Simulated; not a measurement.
The americium ion Am89+, configuration [He] 2s2 2p2.

Method: Dirac Kohn-Sham, exchange-only PBE, spin-unpolarised, spherical densities, finite nucleus; open shells fill j = l - 1/2 first; Fermi nuclear charge, rms radius 5.9048 fm; computed with a radial shooting solver on a logarithmic mesh with Libxc functionals.

Energy parts (Ry):
part                   energy
total             -31014.6698
kinetic            43463.3876
electron-nucleus  -75267.4891
Hartree             1059.4140
exchange            -269.9823

Orbitals (lengths in bohr, moments of r in powers of bohr; <r^-3> diverges for s and p1/2):
orbital  occ.  eigenvalue (Ry)  <r^-3>  small-component weight
1s1/2       2        -10048.61       -                1.38e-01
2s1/2       2        -2499.562       -                3.43e-02
2p1/2       2        -2466.856       -                3.42e-02
2p3/2       0        -2112.230   43030                2.91e-02

The highest occupied level is 2p1/2 at -33563 eV. The density falls to 0.001 e/bohr^3 at r = 0.22 bohr. Summed over all electrons, <r^2> = 0.01156 bohr^2, which gives a Langevin (diamagnetic) susceptibility term of -0.00915 x 10^-6 cm^3/mol.

Cost: the calculation behind this took 0.03 s on one thread (processor not recorded).
